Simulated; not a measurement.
Reactions of CH$_{3}$ClSi, SMILES `C[Si]Cl`.

Isolated molecules relaxed with PBE0-D4/def2-TZVP; ΔE leaves out vibrations. CCSD(T)/CBS is the MP2 limit (def2-TZVPP, def2-QZVPP) plus CCSD(T) − MP2 in def2-TZVPP, frozen cores. This one scheme is used for every species. DFT in def2-TZVPP. For Ge outer-core shells are correlated without core-valence functions, which leaves a few kJ/mol of doubt a bond. Scalar relativity is left out up to krypton. One conformer a species, not always the lowest.

```csv
reaction,CCSD/CBS(def2) (kJ/mol),B2PLYP (kJ/mol),MP2/CBS(def2) (kJ/mol),ωB97M-V (kJ/mol)
`C[Si]Cl` + `O[SiH](Cl)[GeH3]` → `CO[SiH](Cl)[GeH3]` + `[SiH]Cl`,113,112,124,115
`C[Si]Cl` + `CNC` → `C[Si]N(C)C` + HCl,17,18,10,18
`C[Si]Cl` + `[SiH3]N[SiH3]` → `[SiH3]N([SiH3])[Si]Cl` + CH₄,-124,-126,-137,-129
`C[Si]Cl` + H₂O → `C[Si]O` + HCl,3,-1,7,1
`C[Si]Cl` + H–F → `C[Si]F` + HCl,-32,-36,-24,-34
`C[Si]Cl` + NH₃ → `N[Si]Cl` + CH₄,-126,-133,-131,-130
`C[Si]Cl` + `CNCO` → `CNCOC` + `[SiH]Cl`,92,89,100,91
```

Give the CCSD(T)/CBS values in the same order. (Estimate.)

The calculation gave: 115, 12, -130, 4, -29, -127, 93 kJ/mol.

Largest T1 diagnostic: 0.014, for `C[Si]O`.

Wall-clock times of runs on species here (2 to 14 atoms): PBE0-D4/def2-TZVPP single point (18 runs), 0.15 to 13 s each; PBE0-D4/def2-TZVP vibrational analysis (16 runs), 0.8 s to 3.1 min each. They ran on 2 to 4 threads of various AMD EPYC and Arm Neoverse processors (where recorded). Some hosts were shared, so the times are rough. The program was a development build.
